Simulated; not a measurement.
Computed with an electronic-structure code on PBE0-D4/def2-TZVP structures; ΔE is electronic, products minus reactants. CCSD(T)/CBS is the MP2 limit (def2-TZVPP, def2-QZVPP) plus CCSD(T) − MP2 in def2-TZVPP, frozen cores. DFT in def2-TZVPP. B3LYP here is the variant with VWN-RPA as its local correlation; programs differ in this. One conformer a species, not always the lowest. Close contacts that the SMILES don't draw, and that count in the energies: H···Si 1.64 Å in `OC[SiH]1C[SiH2]1`.

Consider the isomerisation: `OC[SiH]1C[SiH2]1` → `COC1[SiH2][SiH2]1`.

`OC[SiH]1C[SiH2]1`:

```xyz
13

O    -1.525   -1.082    0.847
C    -0.473   -0.403    1.494
Si    0.636    0.569    0.318
C    -0.079    1.087   -1.279
Si    0.967   -0.418   -1.970
H    -1.165   -1.521    0.065
H    -0.929    0.317    2.182
H     0.138   -1.076    2.113
H     1.621    1.446    0.999
H     0.239    2.046   -1.678
H    -1.158    0.956   -1.339
H     1.715   -0.449   -0.374
H     0.013   -1.472   -1.379
```

`COC1[SiH2][SiH2]1`:

Z-matrix (Å, degrees):
```
C
O 1 1.404
H 1 1.090 2 107.5
H 1 1.098 2 111.4 3 119.6
H 1 1.099 2 111.1 3 -119.5
C 2 1.393 1 112.6 3 178.8
Si 6 1.898 2 122.2 1 -162.0
Si 6 1.925 2 125.0 1 -71.4
H 6 1.102 2 113.5 1 64.2
H 7 1.481 6 115.2 2 17.7
H 7 1.483 6 117.5 2 -120.0
H 8 1.483 6 118.3 2 124.1
H 8 1.483 6 115.7 2 -15.4
```

| level | ΔE (kcal/mol) |
| --- | --- |
| r2SCAN | 13.6 |
| PBE0 | 14.3 |
| B3LYP | 12.7 |
| MP2/def2-TZVPP | 15.1 |
| CCSD(T)/def2-TZVPP | 14.6 |
| MP2/def2-QZVPP | 15.1 |
| SCS-MP2/def2-QZVPP | 13.1 |
| CCSD/CBS(def2) | 14.2 |

Q: What does CCSD(T)/CBS give? (Estimate.)

A: Computed: +14.7 kcal/mol. The listed levels differ from it by -1.1, -0.4, -2.0, 0.4, -0.1, 0.4, -1.6, -0.5 kcal/mol.

Largest T1 diagnostic among the species: 0.014.

The D4 term adds +1.2 kcal/mol with B3LYP and +0.6 kcal/mol with PBE0; it sums over pairs of atoms, weighted by their polarisabilities, and B3LYP, whose exchange is more repulsive, gets the larger term. In def2-TZVPP, CCSD(T) changes the Hartree–Fock value by +6.6 kcal/mol (the triples alone add +0.6 kcal/mol) and MP2 changes it by +7.0 kcal/mol.

CCSD(T)/CBS has its own doubt, a few kJ/mol and more with outer-core shells, so smaller differences from it don't rank the levels.

Wall-clock times of runs on species here (13 atoms): PBE0-D4/def2-TZVPP single point (2 runs), 3.6 to 4.2 s each; MP2/def2-QZVPP single point (2 runs), 27 to 34 s each; PBE0-D4/def2-TZVP relaxation (2 runs), 33 to 39 s each; PBE0-D4/def2-TZVP vibrational analysis, 3 min; CCSD(T)/def2-TZVPP single point (2 runs), 3.6 to 3.9 min each. They ran on 4 threads of Arm Neoverse V1 or Intel Xeon 6975P-C. The hosts were shared with other jobs. The program was a development build.
